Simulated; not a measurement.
Results of a calculation; reference values are marked as such.
Species: the protactinium ion Pa34.5+. Configuration: 1s1.5 2s2 2p6 3s2 3p6 3d10 4s2 4p6 4d10 4f11 (fractional occupations, a model configuration). Level of theory: Dirac Kohn-Sham, PBE, spin-unpolarised, spherical densities, finite nucleus; open shells are shared between the two j in proportion to 2j + 1; Fermi nuclear charge, rms radius 5.6995 fm (a radial shooting solver on a logarithmic mesh with Libxc functionals).

Normalised radial functions P(r) = r R(r) (large component), r in bohr:

r,4d5/2,4f7/2
0.001452,0.0001,0.0000
0.001845,0.0002,0.0000
0.002365,0.0004,0.0000
0.003006,0.0008,0.0000
0.003821,0.0015,0.0000
0.004858,0.0030,0.0000
0.006225,0.0059,0.0001
0.007914,0.0113,0.0001
0.01006,0.0215,0.0004
0.01279,0.0400,0.0009
0.01639,0.0743,0.0021
0.02083,0.1315,0.0050
0.02649,0.2247,0.0114
0.03367,0.3672,0.0254
0.04315,0.5740,0.0559
0.05485,0.8187,0.1146
0.06973,1.0543,0.2228
0.08864,1.1739,0.4058
0.1136,1.0199,0.6948
0.1444,0.4867,1.0634
0.1836,-0.3796,1.4579
0.2334,-1.3000,1.7578
0.2991,-1.8727,1.8209
0.3802,-1.8021,1.5741
0.4833,-1.2483,1.1008
0.6144,-0.6081,0.5909
0.7873,-0.1864,0.2173
1.001,-0.0348,0.0523

4d5/2: eigenvalue -1748.2 eV, 1 radial node at r = 0.167 bohr, <r> = 0.349 bohr, 90 % of the charge inside 0.513 bohr. 4f7/2: eigenvalue -1414.9 eV, 0 radial nodes, <r> = 0.333 bohr, 90 % of the charge inside 0.505 bohr.

Time and hardware: the calculation behind this took 0.09 s (wall time) on one thread (processor not recorded).
